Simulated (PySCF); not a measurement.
Match the calculated data to a structure.

All candidates are C6H8Ge.

- Rotational structure: rotational constants A, B, C: 3.379, 1.509, 1.361 GHz [PBE0-D3(BJ)/def2-SVP]
- 13C NMR: chemical shifts (computed TMS as zero) by class: 143.2 (2 C), 131.9 (1 C), 131.0 (1 C), 124.8 (2 C) ppm [GIAO KT2/pcSseg-1]
- Dipole: 0.49 D [CAM-B3LYP/def2-SVPD]
- NMR, other nuclei: isotropic shieldings of nuclei other than C and H, by class: 1424 (1 Ge) ppm [GIAO KT2/pcSseg-1]
- UV, strongest line: among the 10 lowest singlet transitions: S10 at 7.16 eV (173 nm, f = 0.206) [TDDFT CAM-B3LYP/def2-SVPD]
- Triplet: lowest triplet excitation (Tamm–Dancoff): 2.73 eV [TDA CAM-B3LYP/def2-SVPD]

The electronic properties come from PySCF, for the isolated species, density fitting. Levels stand in brackets. Geometry: PBE0-D3(BJ)/def2-SVP, one conformer, isolated molecule. Relativistic effects, spin–orbit coupling among them, are left out although an element past zinc is present. Each NMR value is the plain mean over a class of atoms that symmetry, rotation or inversion makes alike.

Task: Which candidate is it?
A. `C#[C][Ge@H]([CH3])[C]#CC`
B. `C=[CH][GeH]1[CH]=CC=[CH]1`
C. `C=CC1=[CH][GeH2][CH]=C1`

Result: B. It is `C=[CH][GeH]1[CH]=CC=[CH]1`. Numbering: `[CH2:1]=[CH:2][GeH:3]1[CH:4]=[CH:5][CH:6]=[CH:7]1`. 6 carbons fall into 4 classes; from least to most shielded: alkene CH carbon [C5/C6] (143.2 ppm, 2 C, up to 4.2 ppm apart in this geometry), terminal =CH2 carbon [C1] (131.9 ppm), alkene CH carbon [C2] (131.0 ppm), alkene CH carbon [C4/C7] (124.8 ppm, 2 C, up to 4.8 ppm apart in this geometry). The other shieldings belong to: 1424 ppm, germanium bonded to 3 C and H [Ge3]. The optimised geometry has point group C1 and is an asymmetric top. NMR values of atoms bound to Ge lack the spin–orbit term that these neighbours bring.

The others, at the same levels:
- `C=CC1=[CH][GeH2][CH]=C1` fails: it has 6 carbon classes against 4; its computed 13C shifts are 151.0 (1 C), 139.1 (1 C), 134.1 (1 C), 125.1 (1 C), 122.8 (1 C), 112.0 (1 C) ppm, strongest line among the 10 lowest singlet transitions is S4 at 6.04 eV (205 nm, f = 0.820) (against S10 at 7.16 eV) and rotational constant A is 5.526 GHz (against 3.379 GHz).
- `C#[C][Ge@H]([CH3])[C]#CC` fails: it has 6 carbon classes against 4; its computed 13C shifts are 101.5 (1 C), 90.4 (1 C), 77.7 (1 C), 73.4 (1 C), 6.6 (1 C), 1.2 (1 C) ppm, lowest triplet excitation (Tamm–Dancoff) is 5.01 eV (against 2.73 eV) and strongest line among the 10 lowest singlet transitions is S9 at 7.64 eV (162 nm, f = 0.190) (against S10 at 7.16 eV).

Each candidate is one conformer, not necessarily the lowest. Dipoles, sizes and rotational constants follow the conformer. The torsions of the flexible species, by atom-mapped SMILES:
- `[CH2:1]=[CH:2][GeH:3]1[CH:4]=[CH:5][CH:6]=[CH:7]1`: C1–C2–Ge3–C4 -4°
- `[CH2:1]=[CH:2][C:3]1=[CH:4][GeH2:5][CH:6]=[CH:7]1`: C1–C2–C3–C4 177°

Wall time of the runs with 15 atoms in the input: KT2/pcSseg-1 NMR shielding (3 runs), 31 to 57 s each; PBE0-D3(BJ)/def2-SVP geometry optimisation (2 runs), 2.5 to 2.7 min each; TDDFT CAM-B3LYP/def2-SVPD (3 runs), 4 to 9 min each. They ran on one thread of Arm Neoverse N1 or Arm Neoverse V2. Each time covers all that its run computed. The hosts were shared with other jobs, which can slow a run.
